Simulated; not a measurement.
Bonds to the group Y in Y-Sn(N(CH3)2)3. All species are isolated molecules in the gas phase. Each species was relaxed from one start; no search for lower structures was made at this level. In the def2 sets, heavy atoms carry core potentials. Strings in code marks are SMILES.

Level of theory: PBE-D3(BJ)/def2-SVP // PBE0-D3(BJ)/def2-SVP. All candidates: neutral, multiplicity 1.

- HOMO = -4.52 eV
- HOMO–LUMO gap = 3.48 eV
- hole reorganisation energy (four-point) = 0.664 eV

Problem. Say which member has these values.
A. `C[N](C)[Sn]([CH3])([N](C)C)[N](C)C`
B. `C[N](C)[Sn]([N](C)C)([N](C)C)[C](C)(C)C`
C. `C[N](C)[Sn]([N](C)C)([N](C)C)[C](F)(F)F`
D. `CCC[CH2][Sn]([N](C)C)([N](C)C)[N](C)C`

Solution. C, `C[N](C)[Sn]([N](C)C)([N](C)C)[C](F)(F)F`. The others give `CCC[CH2][Sn]([N](C)C)([N](C)C)[N](C)C`: -4.26 eV, 3.77 eV, 0.554 eV; `C[N](C)[Sn]([CH3])([N](C)C)[N](C)C`: -4.29 eV, 3.79 eV, 0.732 eV; `C[N](C)[Sn]([N](C)C)([N](C)C)[C](C)(C)C`: -4.25 eV, 3.63 eV, 0.498 eV
